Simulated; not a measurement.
Geometry (Å), basis def2-TZVP:
```xyz
3

Si    -1.72239     0.02901     0.01885
C     -0.01586     0.04129    -0.01346
Si     1.74082    -0.03941    -0.00347
```

Output of a run of the program:

```
Functional definition: B3LYP
integrals: 0.03 GiB planned
702 factors; their error is unknown
mean field: 0.38 GiB planned
mean field evaluation 1: about -16787.9009 eV, gradient 2.6e1 eV
mean field evaluation 2: about -16768.8977 eV, gradient 5.5e1 eV
mean field evaluation 4: about -16791.3049 eV, gradient 4.1e0 eV
mean field evaluation 8: about -16791.4586 eV, gradient 1.7e-1 eV
mean field evaluation 16: about -16791.5122 eV, gradient 1.0e-3 eV
mean field evaluation 32: about -16791.5122 eV, gradient 1.3e-8 eV
mean field evaluation 64: about -16791.5121 eV, gradient 5.4e-3 eV
mean field -16791.51218260 eV, -617.0766910148 hartree, gradient 3.9e-10 eV, S^2 0.778115; 4 other end points of the search recorded, 0 dependent functions left out
the calculation of the forces begins
reference -16791.51236251 eV, -617.0766976263 hartree; 18, 17 occupied and 87, 88 virtual orbitals, 702 factors
relax step   1: F+E_penalty+E_count = -16791.69921670 eV  Δ(F+E_penalty+E_count) = +0.000e0 eV  max|allowed force component| = 1.135e0 eV/Å  Δτ_max = 0.0000 Å  (287 SCF iters, accepted)
these checks for a lower state are left out or cut short: starts, cluster_reference, orbital_swaps, neighbouring_geometries, increment
integrals: 0.03 GiB planned
702 factors; their error is unknown
mean field: 0.38 GiB planned
mean field -16791.52999200 eV, -617.0773454982 hartree, gradient 3.8e-6 eV, S^2 0.777315; 0 other end points of the search recorded, 0 dependent functions left out
the calculation of the forces begins
reference -16791.53017166 eV, -617.0773521006 hartree; 18, 17 occupied and 87, 88 virtual orbitals, 702 factors
relax step   2: F+E_penalty+E_count = -16791.71783387 eV  Δ(F+E_penalty+E_count) = -1.862e-2 eV  max|allowed force component| = 6.847e-1 eV/Å  Δτ_max = 0.0143 Å  (57 SCF iters, accepted)
these checks for a lower state are left out or cut short: starts, cluster_reference, orbital_swaps, neighbouring_geometries, increment
integrals: 0.03 GiB planned
702 factors; their error is unknown
mean field: 0.38 GiB planned
mean field evaluation 96: about -16791.5371 eV, gradient 1.1e-1 eV
mean field -16791.53725310 eV, -617.0776123388 hartree, gradient 5.7e-6 eV, S^2 0.776616; 0 other end points of the search recorded, 0 dependent functions left out
the calculation of the forces begins
reference -16791.53743276 eV, -617.0776189410 hartree; 18, 17 occupied and 87, 88 virtual orbitals, 702 factors
relax step   3: F+E_penalty+E_count = -16791.72567086 eV  Δ(F+E_penalty+E_count) = -7.837e-3 eV  max|allowed force component| = 1.047e-2 eV/Å  Δτ_max = 0.0297 Å  (58 SCF iters, accepted)
these checks for a lower state are left out or cut short: starts, cluster_reference, orbital_swaps, neighbouring_geometries, increment
integrals: 0.03 GiB planned
702 factors; their error is unknown
mean field: 0.38 GiB planned
mean field -16791.53724168 eV, -617.0776119190 hartree, gradient 4.2e-11 eV, S^2 0.776586; 0 other end points of the search recorded, 0 dependent functions left out
the calculation of the forces begins
reference -16791.53742133 eV, -617.0776185210 hartree; 18, 17 occupied and 87, 88 virtual orbitals, 702 factors
relax step   4: F+E_penalty+E_count = -16791.72568099 eV  Δ(F+E_penalty+E_count) = -1.013e-5 eV  max|allowed force component| = 9.732e-4 eV/Å  Δτ_max = 0.0033 Å  (129 SCF iters, accepted)
integrals: 0.03 GiB planned
702 factors; their error is unknown
mean field: 0.38 GiB planned
mean field evaluation 128: about -16791.4833 eV, gradient 1.8e-1 eV
mean field evaluation 160: about -16791.5372 eV, gradient 1.1e-5 eV
mean field -16791.53724168 eV, -617.0776119190 hartree, gradient 1.5e-10 eV, S^2 0.776586; 3 other end points of the search recorded, 0 dependent functions left out
the calculation of the forces begins
reference -16791.53742133 eV, -617.0776185210 hartree; 18, 17 occupied and 87, 88 virtual orbitals, 702 factors
Total energy: -16791.72586064 eV, -617.0845435378 hartree
Atom 0 at    -1.712365     0.043847     0.011817 Å, force    -0.000836     0.000168    -0.000065 eV/Å
Atom 1 at     0.000866     0.010708     0.000446 Å, force    -0.000137    -0.000300     0.000141 eV/Å
Atom 2 at     1.714070    -0.023668    -0.010351 Å, force     0.000973     0.000132    -0.000077 eV/Å
Dipole moment:    -0.000000    -0.000017     0.000008 e Å
```

Q: Write an input that produces this run.

A: One answer among several that fit: 
Input:
```yaml
crystal:
  periodic: [false, false, false]
  atoms:
    - {symbol: Si, position_ang: [-1.72239356, 0.02901002, 0.01884774]}
    - {symbol: C, position_ang: [-0.01585743, 0.04128702, -0.01346047]}
    - {symbol: Si, position_ang: [1.74082206, -0.03940945, -0.00347493]}
basis:
  gaussian:
    orbitals: def2-TZVP
hamiltonian:
  xc: b3lyp
  dispersion: d3bj
total_charge: -1
magnetization: {spin_polarized: true, initial_magnetization: 1}
relax: {f_tol: 0.002, max_steps: 150}
```
